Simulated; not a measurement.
The numbers below are computed, except where a source is named.
The argon ion Ar3+, configuration [Ne] 3s2 3p2 4f1 (not the ground configuration).

Level of theory: Dirac Kohn-Sham, LDA (Slater exchange, Perdew-Wang correlation), spin-unpolarised, spherical densities, finite nucleus; open shells fill j = l - 1/2 first; Fermi nuclear charge, rms radius 3.4274 fm (a radial shooting solver on a logarithmic mesh with Libxc functionals).

Energy parts (eV):
part                      energy
total                 -14231.725
kinetic                14311.999
electron-nucleus      -33186.426
Hartree                 5391.406
exchange-correlation    -748.704

Orbitals (lengths in bohr, moments of r in powers of bohr):
| orbital | occ. | eigenvalue (eV) | <1/r> |
|---|---|---|---|
| 1s1/2 | 2 | -3173.540 | 17.65 |
| 2s1/2 | 2 | -356.4815 | 3.559 |
| 2p1/2 | 2 | -292.2617 | 3.484 |
| 2p3/2 | 4 | -290.0115 | 3.455 |
| 3s1/2 | 2 | -74.2696 | 1.114 |
| 3p1/2 | 2 | -58.5644 | 1.022 |
| 3p3/2 | 0 | -58.2856 | 1.017 |
| 4f5/2 | 1 | -11.8772 | 0.2755 |
| 4f7/2 | 0 | -11.8768 | 0.2755 |

The highest occupied level is 4f5/2 at -11.877 eV. The configuration is held as typed, so some empty levels lie below it. The density falls to 0.001 e/bohr^3 at r = 4.44 bohr. Summed over all electrons, <r^2> = 28.81 bohr^2, which gives a Langevin (diamagnetic) susceptibility term of -22.8 x 10^-6 cm^3/mol.

The calculation behind this took 0.09 s on one thread (processor not recorded).
